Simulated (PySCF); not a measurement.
Spinor energies of Es⁸²⁺ (einsteinium, charge +82)

Start: [Ne] 3s2 3p5; 3p1/2 filled at m_j = +1/2; 3p3/2 filled at m_j = -3/2, -1/2, +1/2, +3/2. Calculated with PySCF 2.14 in an uncontracted even-tempered set (17 s from 35 bohr⁻², ratio 2.4; 15 p from 45 bohr⁻², ratio 2.4; 4 d from 160 bohr⁻², ratio 2.6; 4 f from 230 bohr⁻², ratio 2.6): generalised Hartree-Fock with the X2C-1e Hamiltonian and a Gaussian nucleus; one run each with spin-orbit coupling (SO) screened by Boettger's factors, then bare. This is a chosen level, not necessarily the ground level.

| spinor shell | electrons | ε, screened SO (eV) | ε, bare SO (eV) | weight of nominal j (bare SO) | rms radius, bare SO (bohr) |
| --- | --- | --- | --- | --- | --- |
| 1s1/2 | 2 | -147031.0 | -147026.1 | 1.000 | 0.0136 |
| 2s1/2 | 2 | -34487.8 | -34486.7 | 1.000 | 0.0546 |
| 2p1/2 | 2 | -33632.0 | -33755.7 | 1.000 | 0.0452 |
| 2p3/2 | 4 | -28006.9 | -27980.7 | 1.000 | 0.0555 |
| 3s1/2 | 2 | -13614.8 | -13614.6 | 1.000 | 0.134 |
| 3p1/2 | 1 | -13296.3 | -13328.5 | 1.000 | 0.125 |
| 3p3/2 | 4 | -11767.7 | -11760.4 | 1.000 | 0.143 |

| quantity | screened SO | bare SO |
| --- | --- | --- |
| E (hartree) | -24969.21663 | -24974.77642 |
| M_J | 1/2 | 1/2 |
| ⟨J²⟩ | 0.750 | 0.750 |
| ⟨L²⟩ | 2.160 | 2.167 |
| ⟨S²⟩ | 0.909 | 0.917 |

Each row is a mean over spinors that exchange with the open shell spreads, by up to 36.643 eV (2p1/2).

Breit and QED terms are absent; they matter most for the inner s and p1/2 levels.

Densities and radii are taken from the X2C orbitals without a picture-change correction, which distorts them close to the nucleus.
